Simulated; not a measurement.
Geometry (Å), basis def2-TZVP:
```xyz
4

Sn     0.00544    -0.03263     0.79196
H     -1.63393    -0.27797    -0.23278
H      1.02219    -1.26652    -0.32132
H      0.55213     1.53102    -0.23431
```

Output of a run of the program:

```
Functional definition: B3LYP
integrals: 0.01 GiB planned
564 factors; their error is unknown
mean field: 0.14 GiB planned
mean field evaluation 1: about -5881.8801 eV, gradient 1.7e1 eV
mean field evaluation 2: about -5881.8016 eV, gradient 1.8e1 eV
mean field evaluation 4: about -5882.5582 eV, gradient 2.8e-1 eV
mean field evaluation 8: about -5882.6234 eV, gradient 4.8e-3 eV
mean field -5882.62337349 eV, -216.1824215903 hartree, gradient 3.5e-6 eV, S^2 0.000000; 0 other end points of the search recorded, 0 dependent functions left out
the calculation of the forces begins
reference -5882.62359290 eV, -216.1824296536 hartree; 13, 13 occupied and 55, 55 virtual orbitals, 564 factors
relax step   1: F+E_penalty+E_count = -5882.70639287 eV  Δ(F+E_penalty+E_count) = +0.000e0 eV  max|allowed force component| = 1.305e0 eV/Å  Δτ_max = 0.0000 Å  (23 SCF iters, accepted)
these checks for a lower state are left out or cut short: starts, cluster_reference, orbital_swaps, neighbouring_geometries, increment
integrals: 0.01 GiB planned
564 factors; their error is unknown
mean field: 0.14 GiB planned
mean field evaluation 16: about -5882.5457 eV, gradient 7.2e-1 eV
mean field -5882.61648579 eV, -216.1821684721 hartree, gradient 8.3e-6 eV, S^2 0.000000; 0 other end points of the search recorded, 0 dependent functions left out
the calculation of the forces begins
reference -5882.61669545 eV, -216.1821761770 hartree; 13, 13 occupied and 55, 55 virtual orbitals, 564 factors
relax step   2: F+E_penalty+E_count = -5882.69429080 eV  Δ(F+E_penalty+E_count) = +1.210e-2 eV  max|allowed force component| = 2.265e0 eV/Å  Δτ_max = 0.1945 Å  (30 SCF iters, rejected (line search))
these checks for a lower state are left out or cut short: starts, cluster_reference, orbital_swaps, neighbouring_geometries, increment
integrals: 0.01 GiB planned
564 factors; their error is unknown
mean field: 0.14 GiB planned
mean field -5882.82445101 eV, -216.1898110529 hartree, gradient 1.1e-5 eV, S^2 0.000000; 0 other end points of the search recorded, 0 dependent functions left out
the calculation of the forces begins
reference -5882.82466567 eV, -216.1898189417 hartree; 13, 13 occupied and 55, 55 virtual orbitals, 564 factors
relax step   3: F+E_penalty+E_count = -5882.90189544 eV  Δ(F+E_penalty+E_count) = -1.955e-1 eV  max|allowed force component| = 3.165e-1 eV/Å  Δτ_max = 0.0945 Å  (30 SCF iters, accepted)
these checks for a lower state are left out or cut short: starts, cluster_reference, orbital_swaps, neighbouring_geometries, increment
integrals: 0.01 GiB planned
564 factors; their error is unknown
mean field: 0.14 GiB planned
mean field evaluation 32: about -5882.7780 eV, gradient 1.0e-2 eV
mean field -5882.84241333 eV, -216.1904711559 hartree, gradient 1.1e-5 eV, S^2 0.000000; 0 other end points of the search recorded, 0 dependent functions left out
the calculation of the forces begins
reference -5882.84262686 eV, -216.1904790031 hartree; 13, 13 occupied and 55, 55 virtual orbitals, 564 factors
relax step   4: F+E_penalty+E_count = -5882.92031984 eV  Δ(F+E_penalty+E_count) = -1.842e-2 eV  max|allowed force component| = 2.911e-2 eV/Å  Δτ_max = 0.0559 Å  (26 SCF iters, accepted)
these checks for a lower state are left out or cut short: starts, cluster_reference, orbital_swaps, neighbouring_geometries, increment
integrals: 0.01 GiB planned
564 factors; their error is unknown
mean field: 0.14 GiB planned
mean field -5882.84284335 eV, -216.1904869590 hartree, gradient 1.1e-5 eV, S^2 0.000000; 0 other end points of the search recorded, 0 dependent functions left out
the calculation of the forces begins
reference -5882.84305706 eV, -216.1904948126 hartree; 13, 13 occupied and 55, 55 virtual orbitals, 564 factors
relax step   5: F+E_penalty+E_count = -5882.92070735 eV  Δ(F+E_penalty+E_count) = -3.875e-4 eV  max|allowed force component| = 4.961e-3 eV/Å  Δτ_max = 0.0065 Å  (28 SCF iters, accepted)
these checks for a lower state are left out or cut short: starts, cluster_reference, orbital_swaps, neighbouring_geometries, increment
integrals: 0.01 GiB planned
564 factors; their error is unknown
mean field: 0.14 GiB planned
mean field -5882.84285707 eV, -216.1904874631 hartree, gradient 2.2e-5 eV, S^2 0.000000; 0 other end points of the search recorded, 0 dependent functions left out
the calculation of the forces begins
reference -5882.84307085 eV, -216.1904953195 hartree; 13, 13 occupied and 55, 55 virtual orbitals, 564 factors
relax step   6: F+E_penalty+E_count = -5882.92070811 eV  Δ(F+E_penalty+E_count) = -7.582e-7 eV  max|allowed force component| = 5.211e-3 eV/Å  Δτ_max = 0.0024 Å  (19 SCF iters, accepted)
these checks for a lower state are left out or cut short: starts, cluster_reference, orbital_swaps, neighbouring_geometries, increment
integrals: 0.01 GiB planned
564 factors; their error is unknown
mean field: 0.14 GiB planned
mean field -5882.84285996 eV, -216.1904875694 hartree, gradient 7.0e-5 eV, S^2 0.000000; 0 other end points of the search recorded, 0 dependent functions left out
the calculation of the forces begins
reference -5882.84307370 eV, -216.1904954243 hartree; 13, 13 occupied and 55, 55 virtual orbitals, 564 factors
relax step   7: F+E_penalty+E_count = -5882.92071694 eV  Δ(F+E_penalty+E_count) = -8.829e-6 eV  max|allowed force component| = 4.894e-6 eV/Å  Δτ_max = 0.0012 Å  (17 SCF iters, accepted)
integrals: 0.01 GiB planned
564 factors; their error is unknown
mean field: 0.14 GiB planned
mean field evaluation 64: about -5882.8428 eV, gradient 1.6e-1 eV
mean field -5882.84285996 eV, -216.1904875694 hartree, gradient 7.0e-5 eV, S^2 0.000000; 1 other end points of the search recorded, 0 dependent functions left out
the calculation of the forces begins
reference -5882.84307370 eV, -216.1904954243 hartree; 13, 13 occupied and 55, 55 virtual orbitals, 564 factors
Total energy: -5882.92093068 eV, -216.1933566156 hartree
Atom 0 at     0.003877    -0.031751     0.747011 Å, force     0.000000     0.000000     0.000001 eV/Å
Atom 1 at    -1.506734    -0.256187    -0.219915 Å, force    -0.000005    -0.000001    -0.000000 eV/Å
Atom 2 at     0.941277    -1.166930    -0.301753 Å, force     0.000003    -0.000003    -0.000001 eV/Å
Atom 3 at     0.507417     1.408775    -0.221796 Å, force     0.000002     0.000004    -0.000000 eV/Å
Dipole moment:     0.007723    -0.008969     0.330822 e Å
```

### Question
Write an input that produces this run.

### Answer
Several could match; the one computed here: 
Input:
```yaml
crystal:
  periodic: [false, false, false]
  atoms:
    - {symbol: Sn, position_ang: [0.00544415, -0.03263132, 0.79195848]}
    - {symbol: H, position_ang: [-1.63392948, -0.27796750, -0.23277918]}
    - {symbol: H, position_ang: [1.02219267, -1.26651665, -0.32132235]}
    - {symbol: H, position_ang: [0.55213014, 1.53102283, -0.23431011]}
basis:
  gaussian:
    orbitals: def2-TZVP
hamiltonian:
  xc: b3lyp
  dispersion: d3bj
total_charge: -1
relax: {f_tol: 0.002, max_steps: 150}
```
